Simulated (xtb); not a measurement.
xtb was given this input:
```
$ xtb mol.xyz --gfn 0 --chrg 1 --grad --json

# file mol.xyz
4

Si    -0.94269567     0.01012546    -0.02707879
Cl     0.98099277    -0.01053681     0.02817887
H     -1.72598901     1.23865864    -0.06654742
H     -1.75314884    -1.20128934    -0.03339030
```

What does this run give for the partial charges in atom order, HOMO-LUMO gap, total energy?


partial charges in atom order: Si1 0.64, Cl2 0.07, H3 0.15, H4 0.15
HOMO-LUMO gap: 4.39 eV
total energy: -149.4614 eV
